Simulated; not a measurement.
A short molecular-dynamics run on CH₆AlAsS.

```yaml
crystal:
  periodic: [false, false, false]
  atoms:
    - {symbol: C, position_ang: [-1.125389, 1.347764, 0.012139]}
    - {symbol: As, position_ang: [0.799480, 0.994904, 0.279618]}
    - {symbol: Al, position_ang: [0.626912, -1.403689, 0.759565]}
    - {symbol: S, position_ang: [0.883697, -0.540151, -1.498037]}
    - {symbol: H, position_ang: [-1.715607, 0.436525, -0.082935]}
    - {symbol: H, position_ang: [-1.458690, 1.886064, 0.902365]}
    - {symbol: H, position_ang: [-1.268871, 1.985598, -0.859551]}
    - {symbol: H, position_ang: [1.959360, -2.159914, 1.164098]}
    - {symbol: H, position_ang: [-0.842706, -1.988713, 0.874656]}
    - {symbol: H, position_ang: [2.225015, -0.609590, -1.548919]}
basis:
  gaussian: {orbitals: "6-31G*"}
hamiltonian: {xc: {name: PBE}, dispersion: d3bjatm}
md: {timestep: 0.5 fs, n_steps: 20, ensemble: nve, temperature: 700, initial_velocities: maxwell_boltzmann, seed: 560}
```

```sh
$ dft run in.yaml --threads 4 --pin off --events-out ev --progress --plain --max-ram 10444MiB
```

```csv
step,time (fs),potential energy (eV),kinetic (eV),T (K),conserved (eV)
0,0.0,-79381.6016,0.7239,700,-79380.8778
1,0.5,-79381.5929,0.7153,692,-79380.8776
2,1.0,-79381.5710,0.6937,671,-79380.8773
3,1.5,-79381.5414,0.6646,643,-79380.8769
4,2.0,-79381.5108,0.6343,613,-79380.8765
5,2.5,-79381.4851,0.6087,589,-79380.8763
6,3.0,-79381.4674,0.5911,572,-79380.8763
7,3.5,-79381.4579,0.5814,562,-79380.8764
8,4.0,-79381.4543,0.5776,559,-79380.8767
9,4.5,-79381.4535,0.5766,558,-79380.8768
10,5.0,-79381.4525,0.5756,557,-79380.8769
11,5.5,-79381.4496,0.5726,554,-79380.8770
12,6.0,-79381.4439,0.5669,548,-79380.8770
13,6.5,-79381.4355,0.5586,540,-79380.8769
14,7.0,-79381.4252,0.5483,530,-79380.8768
15,7.5,-79381.4136,0.5368,519,-79380.8768
16,8.0,-79381.4013,0.5245,507,-79380.8768
17,8.5,-79381.3886,0.5118,495,-79380.8768
18,9.0,-79381.3750,0.4982,482,-79380.8769
19,9.5,-79381.3595,0.4826,467,-79380.8769
20,10.0,-79381.3409,0.4639,449,-79380.8770
```

Velocities are drawn at the set temperature; a run this short doesn't reach equilibrium.

Frames (Å, forces in eV/Å):

```xyz
10
time=0.0 fs
C    -1.125    1.348    0.012   -0.019   -0.026   -0.022
As    0.799    0.995    0.280    0.393    0.355    0.325
Al    0.627   -1.404    0.760   -0.059   -0.011    0.171
S     0.884   -0.540   -1.498   -0.349   -0.191   -0.405
H    -1.716    0.437   -0.083   -0.229   -0.290   -0.025
H    -1.459    1.886    0.902   -0.118    0.168    0.287
H    -1.269    1.986   -0.860   -0.056    0.214   -0.286
H     1.959   -2.160    1.164    0.203   -0.102    0.023
H    -0.843   -1.989    0.875   -0.202   -0.080   -0.007
H     2.225   -0.610   -1.549    0.436   -0.037   -0.062
10
time=0.5 fs
C    -1.129    1.349    0.015    0.249    0.116   -0.494
As    0.800    0.997    0.279    0.341    0.273    0.333
Al    0.625   -1.411    0.760    0.275    0.160    0.160
S     0.884   -0.541   -1.498   -0.127   -0.205   -0.394
H    -1.716    0.447   -0.091   -0.360   -0.530   -0.015
H    -1.458    1.883    0.896   -0.240    0.349    0.591
H    -1.270    1.988   -0.863   -0.028    0.141   -0.136
H     1.968   -2.149    1.185    0.133   -0.085   -0.008
H    -0.829   -1.982    0.876   -0.443   -0.191    0.005
H     2.234   -0.603   -1.561    0.200   -0.028   -0.042
10
time=1.0 fs
C    -1.132    1.350    0.017    0.479    0.238   -0.936
As    0.801    0.999    0.279    0.288    0.193    0.340
Al    0.624   -1.418    0.760    0.621    0.326    0.152
S     0.884   -0.541   -1.498    0.100   -0.217   -0.386
H    -1.718    0.455   -0.099   -0.466   -0.727   -0.004
H    -1.458    1.880    0.890   -0.349    0.508    0.858
H    -1.271    1.991   -0.867   -0.001    0.064    0.020
H     1.977   -2.139    1.207    0.055   -0.065   -0.042
H    -0.815   -1.976    0.877   -0.687   -0.300    0.017
H     2.243   -0.597   -1.572   -0.040   -0.020   -0.019
10
time=1.5 fs
C    -1.135    1.351    0.019    0.648    0.332   -1.305
As    0.801    1.002    0.278    0.236    0.116    0.347
Al    0.623   -1.425    0.761    0.963    0.483    0.147
S     0.884   -0.542   -1.498    0.314   -0.225   -0.382
H    -1.721    0.462   -0.106   -0.531   -0.858    0.012
H    -1.458    1.879    0.887   -0.432    0.623    1.053
H    -1.272    1.993   -0.871    0.022   -0.008    0.170
H     1.986   -2.128    1.228   -0.028   -0.045   -0.080
H    -0.804   -1.970    0.878   -0.923   -0.403    0.030
H     2.253   -0.591   -1.584   -0.268   -0.016    0.007
10
time=2.0 fs
C    -1.138    1.353    0.021    0.734    0.395   -1.563
As    0.802    1.004    0.278    0.183    0.043    0.353
Al    0.621   -1.432    0.761    1.281    0.628    0.147
S     0.884   -0.542   -1.498    0.505   -0.230   -0.378
H    -1.725    0.467   -0.114   -0.547   -0.906    0.037
H    -1.460    1.880    0.886   -0.477    0.675    1.147
H    -1.272    1.996   -0.874    0.040   -0.068    0.301
H     1.995   -2.118    1.249   -0.113   -0.027   -0.119
H    -0.795   -1.965    0.880   -1.135   -0.494    0.042
H     2.261   -0.585   -1.596   -0.472   -0.015    0.034
10
time=2.5 fs
C    -1.141    1.354    0.023    0.728    0.426   -1.690
As    0.803    1.006    0.278    0.130   -0.028    0.360
Al    0.620   -1.439    0.762    1.558    0.755    0.150
S     0.884   -0.543   -1.499    0.665   -0.233   -0.376
H    -1.730    0.470   -0.122   -0.509   -0.868    0.074
H    -1.463    1.882    0.888   -0.478    0.655    1.122
H    -1.273    1.999   -0.877    0.052   -0.111    0.407
H     2.004   -2.108    1.270   -0.196   -0.011   -0.160
H    -0.788   -1.962    0.881   -1.306   -0.568    0.051
H     2.269   -0.579   -1.607   -0.643   -0.017    0.062
10
time=3.0 fs
C    -1.143    1.356    0.024    0.636    0.428   -1.682
As    0.803    1.008    0.277    0.078   -0.096    0.366
Al    0.619   -1.446    0.762    1.775    0.862    0.158
S     0.884   -0.544   -1.499    0.787   -0.233   -0.372
H    -1.737    0.471   -0.130   -0.421   -0.752    0.123
H    -1.467    1.885    0.893   -0.436    0.563    0.983
H    -1.274    2.001   -0.879    0.058   -0.134    0.481
H     2.013   -2.097    1.290   -0.276    0.001   -0.200
H    -0.785   -1.960    0.883   -1.423   -0.619    0.055
H     2.275   -0.573   -1.619   -0.777   -0.021    0.088
10
time=3.5 fs
C    -1.146    1.357    0.025    0.476    0.406   -1.556
As    0.804    1.010    0.277    0.024   -0.161    0.372
Al    0.618   -1.453    0.763    1.919    0.946    0.170
S     0.885   -0.544   -1.499    0.869   -0.232   -0.367
H    -1.744    0.469   -0.137   -0.295   -0.573    0.182
H    -1.472    1.890    0.900   -0.358    0.414    0.750
H    -1.274    2.003   -0.879    0.057   -0.137    0.521
H     2.020   -2.087    1.310   -0.349    0.009   -0.239
H    -0.785   -1.959    0.884   -1.474   -0.645    0.055
H     2.279   -0.567   -1.630   -0.870   -0.026    0.112
10
time=4.0 fs
C    -1.148    1.359    0.026    0.272    0.360   -1.340
As    0.804    1.013    0.276   -0.029   -0.223    0.378
Al    0.618   -1.460    0.763    1.984    1.005    0.187
S     0.885   -0.545   -1.499    0.909   -0.229   -0.359
H    -1.753    0.467   -0.144   -0.143   -0.357    0.247
H    -1.478    1.896    0.909   -0.255    0.227    0.456
H    -1.275    2.005   -0.879    0.050   -0.118    0.525
H     2.027   -2.077    1.329   -0.414    0.012   -0.277
H    -0.789   -1.960    0.886   -1.453   -0.644    0.049
H     2.281   -0.561   -1.641   -0.920   -0.033    0.132
10
time=4.5 fs
C    -1.151    1.361    0.026    0.053    0.295   -1.064
As    0.805    1.015    0.276   -0.083   -0.283    0.384
Al    0.617   -1.467    0.764    1.968    1.042    0.208
S     0.885   -0.546   -1.500    0.906   -0.226   -0.347
H    -1.761    0.464   -0.150    0.018   -0.126    0.313
H    -1.484    1.902    0.919   -0.141    0.025    0.137
H    -1.275    2.007   -0.877    0.037   -0.079    0.495
H     2.033   -2.067    1.348   -0.470    0.011   -0.311
H    -0.796   -1.962    0.888   -1.362   -0.617    0.038
H     2.281   -0.555   -1.652   -0.927   -0.041    0.149
10
time=5.0 fs
C    -1.153    1.363    0.027   -0.156    0.212   -0.759
As    0.806    1.017    0.276   -0.136   -0.339    0.388
Al    0.617   -1.474    0.765    1.879    1.060    0.230
S     0.886   -0.546   -1.500    0.861   -0.223   -0.331
H    -1.770    0.460   -0.155    0.174    0.097    0.374
H    -1.491    1.909    0.929   -0.026   -0.171   -0.174
H    -1.275    2.008   -0.873    0.020   -0.023    0.433
H     2.038   -2.056    1.366   -0.516    0.004   -0.341
H    -0.806   -1.966    0.890   -1.208   -0.569    0.021
H     2.278   -0.549   -1.662   -0.891   -0.048    0.160
10
time=5.5 fs
C    -1.155    1.365    0.027   -0.337    0.118   -0.449
As    0.806    1.019    0.275   -0.190   -0.393    0.392
Al    0.617   -1.480    0.765    1.727    1.064    0.254
S     0.886   -0.547   -1.500    0.774   -0.221   -0.309
H    -1.778    0.457   -0.160    0.314    0.296    0.426
H    -1.498    1.915    0.939    0.080   -0.346   -0.454
H    -1.275    2.009   -0.869   -0.002    0.049    0.343
H     2.042   -2.046    1.383   -0.550   -0.007   -0.368
H    -0.819   -1.972    0.892   -1.005   -0.504    0.000
H     2.274   -0.543   -1.672   -0.812   -0.055    0.165
10
time=6.0 fs
C    -1.158    1.366    0.027   -0.476    0.018   -0.153
As    0.807    1.021    0.275   -0.244   -0.445    0.395
Al    0.617   -1.487    0.766    1.529    1.058    0.275
S     0.887   -0.548   -1.500    0.646   -0.219   -0.281
H    -1.785    0.454   -0.164    0.431    0.459    0.467
H    -1.505    1.920    0.948    0.172   -0.490   -0.685
H    -1.275    2.010   -0.864   -0.026    0.131    0.232
H     2.044   -2.036    1.399   -0.573   -0.022   -0.389
H    -0.835   -1.978    0.894   -0.766   -0.428   -0.024
H     2.267   -0.538   -1.682   -0.692   -0.061    0.163
10
time=6.5 fs
C    -1.160    1.368    0.026   -0.568   -0.080    0.112
As    0.807    1.023    0.275   -0.297   -0.495    0.396
Al    0.617   -1.493    0.766    1.299    1.049    0.294
S     0.888   -0.549   -1.501    0.480   -0.219   -0.245
H    -1.792    0.452   -0.166    0.519    0.579    0.492
H    -1.511    1.924    0.955    0.245   -0.598   -0.857
H    -1.275    2.012   -0.859   -0.051    0.216    0.108
H     2.045   -2.026    1.414   -0.584   -0.042   -0.405
H    -0.852   -1.986    0.896   -0.510   -0.346   -0.049
H     2.259   -0.532   -1.691   -0.534   -0.065    0.154
10
time=7.0 fs
C    -1.163    1.370    0.026   -0.609   -0.166    0.335
As    0.808    1.026    0.274   -0.349   -0.543    0.395
Al    0.617   -1.499    0.767    1.052    1.040    0.307
S     0.888   -0.549   -1.501    0.280   -0.220   -0.202
H    -1.797    0.452   -0.167    0.576    0.650    0.502
H    -1.517    1.926    0.960    0.298   -0.666   -0.967
H    -1.276    2.014   -0.853   -0.075    0.299   -0.018
H     2.044   -2.016    1.428   -0.582   -0.065   -0.415
H    -0.871   -1.994    0.898   -0.249   -0.263   -0.074
H     2.250   -0.527   -1.700   -0.341   -0.067    0.138
10
time=7.5 fs
C    -1.166    1.372    0.026   -0.598   -0.231    0.501
As    0.809    1.028    0.274   -0.400   -0.589    0.392
Al    0.617   -1.506    0.768    0.800    1.035    0.314
S     0.889   -0.550   -1.502    0.052   -0.222   -0.153
H    -1.801    0.453   -0.167    0.599    0.672    0.496
H    -1.522    1.927    0.963    0.329   -0.695   -1.013
H    -1.276    2.017   -0.847   -0.098    0.371   -0.134
H     2.042   -2.006    1.442   -0.568   -0.091   -0.419
H    -0.890   -2.003    0.900    0.004   -0.184   -0.098
H     2.240   -0.522   -1.708   -0.120   -0.066    0.115
10
time=8.0 fs
C    -1.169    1.374    0.026   -0.536   -0.265    0.600
As    0.809    1.030    0.274   -0.450   -0.634    0.388
Al    0.618   -1.512    0.768    0.552    1.036    0.313
S     0.890   -0.551   -1.502   -0.193   -0.227   -0.097
H    -1.803    0.456   -0.166    0.588    0.643    0.472
H    -1.526    1.927    0.963    0.338   -0.684   -0.993
H    -1.277    2.021   -0.842   -0.116    0.423   -0.231
H     2.039   -1.996    1.454   -0.541   -0.121   -0.417
H    -0.909   -2.013    0.902    0.240   -0.109   -0.120
H     2.229   -0.517   -1.716    0.118   -0.063    0.085
10
time=8.5 fs
C    -1.172    1.376    0.027   -0.424   -0.262    0.621
As    0.810    1.032    0.274   -0.498   -0.676    0.381
Al    0.618   -1.518    0.769    0.314    1.045    0.304
S     0.890   -0.552   -1.503   -0.440   -0.232   -0.037
H    -1.804    0.461   -0.164    0.543    0.564    0.432
H    -1.529    1.924    0.961    0.325   -0.634   -0.908
H    -1.278    2.026   -0.837   -0.130    0.448   -0.297
H     2.034   -1.986    1.465   -0.503   -0.152   -0.408
H    -0.928   -2.022    0.903    0.454   -0.042   -0.140
H     2.219   -0.512   -1.724    0.359   -0.058    0.052
10
time=9.0 fs
C    -1.175    1.377    0.027   -0.262   -0.218    0.558
As    0.810    1.034    0.273   -0.544   -0.717    0.373
Al    0.619   -1.524    0.770    0.089    1.061    0.286
S     0.891   -0.552   -1.503   -0.673   -0.239    0.024
H    -1.803    0.467   -0.161    0.465    0.436    0.376
H    -1.532    1.921    0.957    0.290   -0.545   -0.759
H    -1.279    2.032   -0.833   -0.139    0.441   -0.328
H     2.028   -1.977    1.476   -0.453   -0.186   -0.393
H    -0.945   -2.032    0.904    0.642    0.017   -0.157
H     2.210   -0.508   -1.732    0.586   -0.051    0.018
10
time=9.5 fs
C    -1.178    1.379    0.028   -0.056   -0.134    0.411
As    0.811    1.036    0.273   -0.589   -0.756    0.363
Al    0.619   -1.529    0.771   -0.120    1.084    0.259
S     0.891   -0.553   -1.503   -0.874   -0.245    0.083
H    -1.802    0.473   -0.157    0.358    0.264    0.306
H    -1.534    1.916    0.951    0.234   -0.420   -0.548
H    -1.281    2.038   -0.829   -0.143    0.402   -0.320
H     2.022   -1.969    1.485   -0.392   -0.220   -0.370
H    -0.961   -2.042    0.904    0.802    0.068   -0.171
H     2.202   -0.503   -1.740    0.780   -0.043   -0.013
10
time=10.0 fs
C    -1.181    1.380    0.028    0.189   -0.016    0.187
As    0.811    1.038    0.273   -0.631   -0.793    0.353
Al    0.619   -1.535    0.772   -0.312    1.115    0.224
S     0.892   -0.554   -1.504   -1.023   -0.249    0.135
H    -1.800    0.481   -0.152    0.226    0.056    0.224
H    -1.535    1.909    0.943    0.157   -0.262   -0.282
H    -1.283    2.046   -0.827   -0.144    0.332   -0.278
H     2.014   -1.961    1.493   -0.321   -0.256   -0.342
H    -0.975   -2.051    0.904    0.935    0.110   -0.183
H     2.196   -0.499   -1.748    0.923   -0.036   -0.038
```

Run time 28 s (4 threads of an Arm Neoverse V2 on a shared host); peak host memory 0.45 GiB.
